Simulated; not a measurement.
Values are calculated unless marked as measured or tabulated.
All-electron atom: No44+ in [Kr] 4d10 4f12. Code: a radial shooting solver on a logarithmic mesh with Libxc functionals. Model: Dirac Kohn-Sham, BLYP, spin-unpolarised, spherical densities, finite nucleus; open shells fill j = l - 1/2 first; Fermi nuclear charge, rms radius 5.9 fm (estimated from 0.836 A^(1/3) + 0.57 fm).

Normalised radial functions P(r) = r R(r) (large component), r in bohr:

r           4s1/2    4d3/2    4d5/2
0.001637   0.5300   0.0009   0.0002
0.002081   0.5835   0.0015   0.0005
0.002645   0.6292   0.0025   0.0009
0.003389   0.6601   0.0043   0.0018
0.004309   0.6637   0.0074   0.0035
0.005477   0.6281   0.0128   0.0067
0.006963   0.5381   0.0221   0.0129
0.008852   0.3796   0.0383   0.0243
0.01125    0.1444   0.0659   0.0450
0.01431   -0.1610   0.1123   0.0817
0.01819   -0.5034   0.1876   0.1445
0.02312   -0.8117   0.3051   0.2467
0.02939   -0.9750   0.4773   0.4031
0.03736   -0.8658   0.7082   0.6221
0.0475    -0.4023   0.9771   0.8909
0.06038    0.3523   1.2183   1.1536
0.07676    1.1098   1.3079   1.2939
0.09758    1.4051   1.0866   1.1486
0.124      0.8621   0.4456   0.5859
0.159     -0.4709  -0.5748  -0.3930
0.2021    -1.7902  -1.5622  -1.4109
0.2569    -2.3166  -2.0888  -2.0288
0.3266    -1.8626  -1.9187  -1.9552
0.4151    -0.9880  -1.2574  -1.3371
0.5278    -0.3344  -0.5686  -0.6314
0.6709    -0.0665  -0.1649  -0.1920
0.8529    -0.0069  -0.0278  -0.0342

4s1/2: eigenvalue -3637.8 eV, 3 radial nodes at r = 0.0127, 0.0544, 0.147 bohr, <r> = 0.265 bohr, 90 % of the charge inside 0.379 bohr. 4d3/2: eigenvalue -2693.9 eV, 1 radial node at r = 0.139 bohr, <r> = 0.288 bohr, 90 % of the charge inside 0.423 bohr. 4d5/2: eigenvalue -2613.1 eV, 1 radial node at r = 0.145 bohr, <r> = 0.297 bohr, 90 % of the charge inside 0.436 bohr.

The run behind this took 0.11 s of wall time on one thread (processor not recorded).
